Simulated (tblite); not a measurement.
A geometry optimisation, step by step.

C5H13FSSi.
Numbering: `[CH3:1][S:2][C:3]([CH3:4])([CH3:5])[SiH2:6][CH2:7][F:8]` (hydrogens: H9, H10, H11 on C1; H12, H13, H14 on C4; H15, H16, H17 on C5; H18, H19 on Si6; H20, H21 on C7)

Computed with GFN2-xTB (tblite), gas phase: L-BFGS steps from a force-field or distance-geometry start until the largest atomic force falls under 0.01 eV/Å. 9 of its 138 geometries are shown.

Step 0: E = -734.3092 eV, largest atomic force 2.025 eV/Å
```
atom  x, y, z in Å  |  force x, y, z in eV/Å
C1      2.720    1.378    0.026    0.239   1.126  -0.797
S2      1.800    0.287    1.102    1.229  -0.061   1.608
C3      0.322   -0.414    0.421   -1.735  -0.306  -0.994
C4      0.547   -1.556   -0.547    1.089  -1.032   0.062
C5     -0.519   -0.934    1.592    0.546   0.107   0.938
Si6    -0.768    0.795   -0.491    0.423   1.416  -1.154
C7     -2.591    0.484   -0.203   -0.944   0.547  -0.296
F8     -2.781   -0.846    0.089   -0.569   0.160   0.096
H9      2.038    1.829   -0.711    0.279  -0.185   0.195
H10     3.127    2.195    0.663   -0.348  -0.582  -0.301
H11     3.576    0.912   -0.484   -0.469  -0.136   0.191
H12     0.662   -1.199   -1.586    0.365  -0.484   0.548
H13     1.456   -2.088   -0.164   -0.566   0.127  -0.786
H14    -0.290   -2.274   -0.511    0.386   0.408  -0.249
H15     0.142   -0.927    2.485   -0.620  -0.350  -0.296
H16    -1.377   -0.260    1.799    0.612  -0.782   0.188
H17    -0.832   -1.958    1.319   -0.126   0.701   0.779
H18    -0.565    0.556   -1.937    0.035   0.251   0.070
H19    -0.508    2.196   -0.147   -0.012   0.040   0.017
H20    -3.155    0.678   -1.137    0.134  -0.071   0.457
H21    -3.014    1.163    0.577    0.052  -0.893  -0.275
```

Step 17: E = -735.0495 eV, largest atomic force 0.457 eV/Å
```
atom  x, y, z in Å  |  force x, y, z in eV/Å
C1      2.623    1.351   -0.040   -0.002   0.003  -0.052
S2      1.737    0.360    1.185    0.127   0.010   0.140
C3      0.261   -0.443    0.409   -0.410  -0.196  -0.051
C4      0.663   -1.606   -0.497    0.113   0.076  -0.087
C5     -0.441   -0.963    1.676   -0.092   0.028   0.077
Si6    -0.791    0.854   -0.559    0.027   0.124  -0.035
C7     -2.673    0.538   -0.297    0.159  -0.031   0.006
F8     -2.922   -0.805   -0.097   -0.082   0.024  -0.067
H9      1.920    1.762   -0.749   -0.043   0.079  -0.124
H10     3.088    2.145    0.535    0.055   0.080  -0.067
H11     3.389    0.765   -0.537   -0.014  -0.088  -0.071
H12     1.013   -1.229   -1.454    0.155   0.018  -0.136
H13     1.471   -2.181   -0.050   -0.040  -0.084   0.100
H14    -0.178   -2.275   -0.703    0.081   0.217   0.182
H15     0.296   -1.075    2.472   -0.031  -0.155   0.012
H16    -1.184   -0.257    2.031   -0.054   0.081   0.077
H17    -0.934   -1.921    1.528    0.040   0.064  -0.176
H18    -0.469    0.862   -1.997   -0.027  -0.191   0.069
H19    -0.556    2.234   -0.124   -0.008   0.019   0.176
H20    -3.267    0.842   -1.163    0.069  -0.025   0.071
H21    -3.053    1.061    0.585   -0.023  -0.055  -0.042
```

Step 34: E = -735.2792 eV, largest atomic force 0.151 eV/Å
```
atom  x, y, z in Å  |  force x, y, z in eV/Å
C1      2.508    1.307   -0.216   -0.012  -0.067   0.025
S2      1.676    0.592    1.231    0.109   0.019   0.091
C3      0.283   -0.395    0.509   -0.114  -0.085  -0.051
C4      0.827   -1.525   -0.356   -0.002  -0.010  -0.070
C5     -0.445   -1.003    1.707   -0.010   0.041  -0.005
Si6    -0.802    0.864   -0.452   -0.047   0.033  -0.007
C7     -2.690    0.551   -0.350   -0.018  -0.062   0.012
F8     -2.995   -0.789   -0.456   -0.002  -0.049  -0.020
H9      1.779    1.733   -0.895   -0.024   0.032  -0.020
H10     3.160    2.088    0.161    0.010  -0.007   0.049
H11     3.103    0.548   -0.714    0.025  -0.046  -0.037
H12     1.476   -1.161   -1.151   -0.007   0.048   0.034
H13     1.389   -2.237    0.251    0.000   0.079  -0.015
H14    -0.003   -2.053   -0.824    0.002  -0.015   0.029
H15     0.271   -1.506    2.359   -0.085   0.023  -0.023
H16    -0.965   -0.242    2.287    0.085   0.017   0.037
H17    -1.178   -1.730    1.362    0.017   0.028  -0.002
H18    -0.422    0.839   -1.869    0.004  -0.001  -0.049
H19    -0.639    2.192    0.142    0.019   0.072  -0.027
H20    -3.221    1.051   -1.164    0.053  -0.001   0.013
H21    -3.121    0.895    0.592   -0.001  -0.048   0.037
```

Step 51: E = -735.3235 eV, largest atomic force 0.152 eV/Å
```
atom  x, y, z in Å  |  force x, y, z in eV/Å
C1      2.540    1.247   -0.196   -0.014  -0.005   0.044
S2      1.704    0.578    1.269   -0.056  -0.005  -0.022
C3      0.272   -0.342    0.523   -0.018  -0.044  -0.144
C4      0.822   -1.455   -0.362   -0.014  -0.052  -0.020
C5     -0.493   -0.935    1.702    0.064   0.024  -0.014
Si6    -0.807    0.901   -0.470    0.010   0.019  -0.021
C7     -2.667    0.465   -0.327   -0.007   0.000  -0.001
F8     -2.872   -0.876   -0.587   -0.021   0.006  -0.015
H9      1.809    1.737   -0.831    0.038   0.044  -0.030
H10     3.257    1.969    0.179    0.026   0.024  -0.011
H11     3.061    0.464   -0.738   -0.012  -0.012   0.041
H12     1.420   -1.054   -1.181   -0.071  -0.042   0.059
H13     1.448   -2.131    0.223   -0.016   0.035  -0.010
H14     0.004   -2.032   -0.793    0.003   0.043   0.041
H15     0.161   -1.602    2.261   -0.009  -0.027   0.078
H16    -0.835   -0.149    2.372    0.012  -0.006   0.027
H17    -1.354   -1.505    1.358    0.056   0.021  -0.035
H18    -0.464    0.798   -1.896    0.018   0.051   0.033
H19    -0.670    2.266    0.050   -0.001  -0.028  -0.024
H20    -3.256    1.016   -1.063   -0.002  -0.011   0.006
H21    -3.090    0.659    0.661    0.014  -0.035   0.016
```

Step 68: E = -735.3366 eV, largest atomic force 0.037 eV/Å
```
atom  x, y, z in Å  |  force x, y, z in eV/Å
C1      2.564    1.252   -0.180   -0.007  -0.007  -0.004
S2      1.667    0.618    1.261    0.034  -0.012   0.007
C3      0.261   -0.330    0.504    0.012  -0.007  -0.010
C4      0.798   -1.459   -0.363   -0.003  -0.006  -0.011
C5     -0.489   -0.913    1.698    0.012   0.003  -0.010
Si6    -0.818    0.909   -0.491    0.014   0.003   0.008
C7     -2.665    0.428   -0.327    0.011   0.013  -0.010
F8     -2.858   -0.901   -0.650    0.005   0.007  -0.023
H9      1.881    1.782   -0.838    0.004   0.018  -0.009
H10     3.310    1.937    0.211    0.003  -0.009  -0.003
H11     3.054    0.438   -0.706    0.009  -0.007  -0.002
H12     1.354   -1.081   -1.218    0.000   0.012  -0.013
H13     1.452   -2.113    0.212    0.000   0.019   0.032
H14    -0.036   -2.051   -0.738   -0.011  -0.013  -0.009
H15     0.160   -1.597    2.244    0.003   0.005   0.034
H16    -0.802   -0.125    2.380   -0.013   0.002   0.010
H17    -1.363   -1.466    1.363   -0.002  -0.010  -0.001
H18    -0.446    0.853   -1.911   -0.014  -0.003   0.003
H19    -0.693    2.272    0.032   -0.019  -0.003   0.017
H20    -3.285    1.006   -1.013   -0.028  -0.002  -0.005
H21    -3.054    0.559    0.685   -0.009  -0.006   0.000
```

Step 86: E = -735.3433 eV, largest atomic force 0.041 eV/Å
```
atom  x, y, z in Å  |  force x, y, z in eV/Å
C1      2.597    1.229   -0.204   -0.027  -0.017   0.026
S2      1.685    0.625    1.244    0.031   0.008  -0.012
C3      0.260   -0.313    0.508   -0.016   0.002  -0.007
C4      0.786   -1.455   -0.350   -0.018   0.006   0.004
C5     -0.479   -0.880    1.717    0.009   0.012  -0.003
Si6    -0.841    0.929   -0.461    0.010   0.003  -0.014
C7     -2.681    0.395   -0.360    0.033   0.004  -0.006
F8     -2.838   -0.890   -0.840    0.015  -0.025  -0.005
H9      1.937    1.817   -0.835    0.019   0.000  -0.013
H10     3.393    1.853    0.192   -0.014   0.008  -0.014
H11     3.028    0.398   -0.754   -0.024   0.004   0.002
H12     1.316   -1.093   -1.228   -0.008   0.020  -0.005
H13     1.462   -2.081    0.230    0.010  -0.012   0.006
H14    -0.047   -2.069   -0.688   -0.017   0.001  -0.012
H15     0.182   -1.528    2.290    0.001  -0.009   0.012
H16    -0.816   -0.079    2.371   -0.016   0.000   0.022
H17    -1.338   -1.464    1.392    0.006  -0.006   0.006
H18    -0.456    0.930   -1.877    0.015   0.009  -0.005
H19    -0.765    2.270    0.126   -0.001  -0.026   0.004
H20    -3.320    1.031   -0.975    0.011   0.018  -0.014
H21    -3.073    0.394    0.658   -0.017  -0.001   0.025
```

Step 103: E = -735.3470 eV, largest atomic force 0.031 eV/Å
```
atom  x, y, z in Å  |  force x, y, z in eV/Å
C1      2.586    1.211   -0.232    0.012   0.008   0.008
S2      1.699    0.628    1.238    0.024   0.009  -0.017
C3      0.256   -0.306    0.532    0.003   0.003  -0.019
C4      0.760   -1.446   -0.341   -0.001  -0.008  -0.006
C5     -0.471   -0.866    1.753    0.004  -0.001  -0.011
Si6    -0.835    0.944   -0.431   -0.012   0.013  -0.003
C7     -2.662    0.371   -0.399   -0.002  -0.007   0.002
F8     -2.785   -0.888   -0.955    0.013   0.008   0.006
H9      1.937    1.829   -0.846   -0.012  -0.022   0.006
H10     3.413    1.806    0.142    0.007   0.008   0.016
H11     2.975    0.369   -0.796   -0.019   0.006  -0.002
H12     1.275   -1.074   -1.224   -0.001  -0.007  -0.010
H13     1.447   -2.081    0.218   -0.006  -0.008   0.021
H14    -0.081   -2.052   -0.673   -0.012   0.001   0.006
H15     0.205   -1.483    2.343    0.008   0.007   0.001
H16    -0.837   -0.061    2.388    0.012  -0.010   0.010
H17    -1.310   -1.483    1.439   -0.006   0.009  -0.008
H18    -0.414    1.004   -1.836    0.010   0.004   0.006
H19    -0.797    2.261    0.210   -0.003  -0.003   0.003
H20    -3.301    1.032   -0.987    0.003  -0.011   0.000
H21    -3.072    0.302    0.611   -0.022   0.003  -0.008
```

Step 120: E = -735.3507 eV, largest atomic force 0.030 eV/Å
```
atom  x, y, z in Å  |  force x, y, z in eV/Å
C1      2.582    1.206   -0.259    0.001   0.007   0.000
S2      1.735    0.609    1.228    0.003  -0.009  -0.004
C3      0.260   -0.295    0.549    0.005   0.007   0.004
C4      0.716   -1.450   -0.330    0.002   0.010  -0.001
C5     -0.449   -0.848    1.783   -0.003  -0.003   0.007
Si6    -0.832    0.975   -0.384    0.005   0.005  -0.014
C7     -2.637    0.341   -0.447   -0.010  -0.024   0.003
F8     -2.681   -0.908   -1.038   -0.013   0.023   0.014
H9      1.915    1.839   -0.836    0.014  -0.004  -0.014
H10     3.429    1.786    0.094   -0.003  -0.015   0.009
H11     2.935    0.366   -0.850   -0.003   0.021  -0.002
H12     1.230   -1.100   -1.223    0.004  -0.002   0.002
H13     1.386   -2.106    0.225   -0.005  -0.005  -0.017
H14    -0.152   -2.026   -0.648    0.015  -0.003  -0.001
H15     0.235   -1.474    2.356   -0.007   0.002   0.010
H16    -0.793   -0.044    2.431    0.005  -0.001   0.001
H17    -1.299   -1.456    1.483   -0.009   0.014   0.010
H18    -0.378    1.108   -1.773    0.016   0.003  -0.003
H19    -0.850    2.264    0.310    0.004  -0.012   0.015
H20    -3.266    0.994   -1.055   -0.015  -0.021   0.007
H21    -3.097    0.233    0.538   -0.006   0.007  -0.024
```

Step 137: E = -735.3525 eV, largest atomic force 0.010 eV/Å
```
atom  x, y, z in Å  |  force x, y, z in eV/Å
C1      2.590    1.205   -0.276   -0.002  -0.001   0.002
S2      1.750    0.600    1.213    0.005   0.005  -0.007
C3      0.259   -0.293    0.556    0.004  -0.004  -0.003
C4      0.695   -1.453   -0.327    0.002   0.000  -0.002
C5     -0.439   -0.829    1.804    0.000   0.000   0.000
Si6    -0.839    0.981   -0.363   -0.002  -0.002   0.003
C7     -2.633    0.316   -0.480   -0.002  -0.003   0.000
F8     -2.648   -0.925   -1.087    0.002   0.001   0.003
H9      1.933    1.864   -0.836    0.003   0.001   0.003
H10     3.453    1.758    0.081    0.000  -0.005   0.000
H11     2.919    0.371   -0.888   -0.005   0.001   0.002
H12     1.211   -1.107   -1.220   -0.002  -0.001   0.001
H13     1.360   -2.119    0.223    0.001  -0.001  -0.005
H14    -0.179   -2.020   -0.644    0.005   0.003   0.003
H15     0.238   -1.472    2.364    0.000  -0.001   0.002
H16    -0.746   -0.014    2.457   -0.001   0.001   0.003
H17    -1.313   -1.411    1.524   -0.002  -0.003   0.001
H18    -0.357    1.175   -1.735    0.003  -0.001  -0.004
H19    -0.890    2.237    0.388   -0.006   0.007   0.000
H20    -3.262    0.965   -1.091    0.000   0.001  -0.002
H21    -3.112    0.188    0.492   -0.003   0.004  -0.001
```

**Question.** Summarise the path.

**Answer.** The energy falls by 24.06 kcal/mol from step 0 to step 137; nine tenths of that is first reached at step 29. It falls at every step. The largest force goes from 2.025 to 0.010 eV/Å. Among the bonds S2–C3 changes most, from 1.772 to 1.858 Å; the atoms move by 0.617 Å rms after alignment.

**Question.** Follow the three bonds and two angles with the largest change from start to end.

**Answer.** 
| step | E above end (kcal/mol) | largest force (eV/Å) | S2–C3 (Å) | C3–Si6 (Å) | Si6–C7 (Å) | C1–S2–C3 (°) | C4–C3–Si6 (°) |
| --- | --- | --- | --- | --- | --- | --- | --- |
| 0 | 24.06 | 2.025 | 1.772 | 1.866 | 1.872 | 116.1 | 105.3 |
| 6 | 11.07 | 0.282 | 1.874 | 1.923 | 1.925 | 111.3 | 108.8 |
| 12 | 8.53 | 0.387 | 1.886 | 1.928 | 1.927 | 111.3 | 110.1 |
| 18 | 6.53 | 0.383 | 1.853 | 1.930 | 1.934 | 109.9 | 111.4 |
| 24 | 3.64 | 0.323 | 1.850 | 1.912 | 1.900 | 106.4 | 114.2 |
| 30 | 2.09 | 0.215 | 1.870 | 1.916 | 1.912 | 104.2 | 114.3 |
| 36 | 1.57 | 0.117 | 1.859 | 1.924 | 1.920 | 104.0 | 113.8 |
| 42 | 1.20 | 0.115 | 1.858 | 1.921 | 1.917 | 103.7 | 113.0 |
| 48 | 0.88 | 0.125 | 1.861 | 1.922 | 1.916 | 102.5 | 113.0 |
| 54 | 0.57 | 0.071 | 1.858 | 1.921 | 1.916 | 102.6 | 112.2 |
| 60 | 0.44 | 0.054 | 1.855 | 1.923 | 1.916 | 102.9 | 112.0 |
| 66 | 0.38 | 0.045 | 1.857 | 1.921 | 1.915 | 103.1 | 112.3 |
| 71 | 0.34 | 0.048 | 1.858 | 1.920 | 1.917 | 103.5 | 112.7 |
| 77 | 0.29 | 0.033 | 1.859 | 1.922 | 1.916 | 103.9 | 112.9 |
| 83 | 0.24 | 0.041 | 1.859 | 1.922 | 1.918 | 103.7 | 113.5 |
| 89 | 0.19 | 0.032 | 1.859 | 1.921 | 1.918 | 103.6 | 113.5 |
| 95 | 0.17 | 0.049 | 1.857 | 1.919 | 1.918 | 103.6 | 113.1 |
| 101 | 0.14 | 0.034 | 1.860 | 1.920 | 1.915 | 103.5 | 113.0 |
| 107 | 0.11 | 0.034 | 1.859 | 1.919 | 1.916 | 103.6 | 113.1 |
| 113 | 0.08 | 0.028 | 1.857 | 1.918 | 1.917 | 103.3 | 113.0 |
| 119 | 0.05 | 0.032 | 1.859 | 1.918 | 1.914 | 103.4 | 113.1 |
| 125 | 0.02 | 0.033 | 1.858 | 1.919 | 1.917 | 103.6 | 113.0 |
| 131 | 0.00 | 0.017 | 1.858 | 1.918 | 1.917 | 103.8 | 113.0 |
| 137 | 0.00 | 0.010 | 1.858 | 1.917 | 1.917 | 104.0 | 113.1 |

The cost below is that of the whole relaxation. Time: 2.1 s. Hardware: an Arm Neoverse N1 with one thread, on a shared host.
